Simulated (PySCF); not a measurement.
Intended: C2H4NO (SMILES [CH2]C(N)=O), doublet, at a GFN2-xTB geometry, B3LYP/6-31G, TDA in PySCF.

The PySCF input:
```python
from pyscf import gto, scf, dft, tdscf

mol = gto.M(
    atom='''
O     0.26454729    1.29773969    0.28038356
C    -0.00493724    0.12821280    0.02873673
N     0.98714613   -0.78717018   -0.20832170
C    -1.33891368   -0.38189073   -0.04047884
H     0.79601498   -1.74930651   -0.41636310
H    -1.54281494   -1.41283947   -0.26342944
H    -2.15856718    0.28838609    0.13621077
H     1.94207144   -0.47589881   -0.17078220
''',
    basis='6-31g',
    spin=1,
    verbose=4,
)

mf = dft.UKS(mol)
mf.xc = 'b3lyp'
mf.kernel()
td = mf.TDDFT_TDA()
td.nstates = 5
td.kernel()
td.analyze()
```

It wrote (shortened):

```
diis_damp = 0
SCF conv_tol = 1e-09
SCF conv_tol_grad = None
SCF max_cycles = 50
direct_scf = True
direct_scf_tol = 1e-13
number electrons alpha = 16  beta = 15
XC library pyscf.dft.libxc version 7.1.2
    S. Lehtola, C. Steigemann, M. J. T. Oliveira, and M. A. L. Marques,  SoftwareX 7, 1–5 (2018)
XC functionals = b3lyp
    P. J. Stephens, F. J. Devlin, C. F. Chabalowski, and M. J. Frisch,  J. Phys. Chem. 98, 11623 (1994)
radial grids:
    Treutler-Ahlrichs [JCP 102, 346 (1995); DOI:10.1063/1.469408] (M4) radial grids

becke partition: Becke, JCP 88, 2547 (1988); DOI:10.1063/1.454033
pruning grids: <function nwchem_prune>
grids dens level: 3
symmetrized grids: False
atomic radii adjust function: <function treutler_atomic_radii_adjust>
small_rho_cutoff = 0
Set gradient conv threshold to 3.16228e-05
tot grids = 95456
init E= -209.014035638355

cycle= 1 E= -208.303303908116  delta_E= 0.711  |g|= 0.629  |ddm|= 1.99
cycle= 2 E= -206.701586533963  delta_E=  1.6  |g|= 1.82  |ddm|= 3.35
cycle= 3 E= -208.454721238008  delta_E= -1.75  |g|= 0.222  |ddm|= 3.02
cycle= 4 E= -208.48271088712  delta_E= -0.028  |g|= 0.0782  |ddm|= 0.331
cycle= 5 E= -208.485733559  delta_E= -0.00302  |g|= 0.0238  |ddm|= 0.077
cycle= 6 E= -208.486008267086  delta_E= -0.000275  |g|= 0.0163  |ddm|= 0.0345
cycle= 7 E= -208.486168099155  delta_E= -0.00016  |g|= 0.00544  |ddm|= 0.0236
cycle= 8 E= -208.486206352543  delta_E= -3.83e-05  |g|= 0.00258  |ddm|= 0.016
cycle= 9 E= -208.486214867702  delta_E= -8.52e-06  |g|= 0.00088  |ddm|= 0.00672
cycle= 10 E= -208.486216180424  delta_E= -1.31e-06  |g|= 0.000285  |ddm|= 0.0033
cycle= 11 E= -208.486216262412  delta_E= -8.2e-08  |g|= 4.07e-05  |ddm|= 0.000925
cycle= 12 E= -208.486216264051  delta_E= -1.64e-09  |g|= 1.52e-05  |ddm|= 0.0001
cycle= 13 E= -208.48621626433  delta_E= -2.8e-10  |g|= 4.19e-06  |ddm|= 5.01e-05
Extra cycle  E= -208.486216264298  delta_E= 3.25e-11  |g|= 1e-05  |ddm|= 1.83e-05
converged SCF energy = -208.486216264298  <S^2> = 0.75764847  2S+1 = 2.0076339
Traceback (most recent call last):
  File "input.py", line 22, in <module>
  File "site-packages/pyscf/scf/hf.py", line 1813, in __getattr__
AttributeError: 'UKS' object has no attribute 'TDDFT_TDA'
```

Problem. What went wrong, and how is it mended?

Solution. The class name is misspelt. The run stops with an error: `AttributeError: 'UKS' object has no attribute 'TDDFT_TDA'`. Mend: TDA.
```diff
 mf.kernel()
-td = mf.TDDFT_TDA()
+td = mf.TDA()
 td.nstates = 5
```
The mended run converges to -208.48622 Eh.
